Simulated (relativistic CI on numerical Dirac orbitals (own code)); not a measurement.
## Mt XXXI: q coefficients and field-shift factors

Computed by Dirac-Coulomb-Breit CI, KLI orbitals optimised for each configuration, derivatives by finite differences, unscaled Slater integrals, QED left out (own radial code, finite nucleus).

Configuration list (outside the closed core [Xe] 4f14): 5d10.5f, 5d10.6s, 5d10.6p, 5d9.5f2, 5d9.6s2, 5d10.6d, 5d9.5f.6s, 5d9.6s.6p. Levels of other configurations are missing.

With x = (α/α₀)² − 1 an excitation energy changes as ω = ω₀ + qx; K = 2q/ω₀ is the relative enhancement. Terms are leading LS components, so labels can repeat. The field-shift factor is F = δν/δ⟨r²⟩ for the transition from the lowest level.

Lowest level 5d10.5f 2F°_5/2.

```tsv
Level	ω₀ (cm⁻¹)	q (cm⁻¹)	K	F (GHz/fm²)
5d10.5f 2F°_7/2	58585	49530	1.69	29.3
5d10.6s 2S_1/2	127180	-1.357e+06	-21.3	8480
5d10.6p 2P°_1/2	508077	-1.247e+06	-4.91	1860
5d10.6p 2P°_3/2	1100413	-252500	-0.459	277
5d9.5f2 4F_3/2	1471326	-3517	-0.00478	220
5d9.5f2 4F_5/2	1471418	-7845	-0.0107	219
5d9.5f2 4G_7/2	1487255	-6220	-0.00836	220
5d9.5f2 2K_13/2	1502516	-10730	-0.0143	220
5d9.5f2 4G_5/2	1507079	-6144	-0.00815	226
5d9.5f2 4H_9/2	1507541	-8469	-0.0112	221
5d9.5f2 4I_11/2	1517485	-9703	-0.0128	222
5d9.5f2 4D_3/2	1521657	-2058	-0.00271	225
5d9.5f2 4F_7/2	1524582	38760	0.0508	245
5d9.5f2 4G_7/2	1526907	-5125	-0.00671	225
5d9.5f2 4P_1/2	1533398	-2057	-0.00268	226
5d9.5f2 4F_9/2	1537932	36580	0.0476	245
5d9.5f2 4H_9/2	1542888	-769.4	-0.000997	228
5d9.5f2 4F_5/2	1544223	41850	0.0542	248
5d9.5f2 4K_15/2	1546859	38600	0.0499	248
5d9.5f2 2G_7/2	1550005	41520	0.0536	249
5d9.5f2 4H_11/2	1553154	39680	0.0511	249
5d9.5f2 4H_13/2	1560114	39300	0.0504	249
5d9.5f2 2F_5/2	1563424	37720	0.0483	249
```

At this charge transitions that keep the count of f electrons are usually good to a few per cent. Terms inside the open d or f shell come out 10 to 20 % too wide with unscaled integrals. Levels that differ in their count of f electrons can be misplaced by several ten thousand cm⁻¹, since the correlation energy of f electrons is missing or only estimated; rates across such gaps can be off by orders of magnitude.
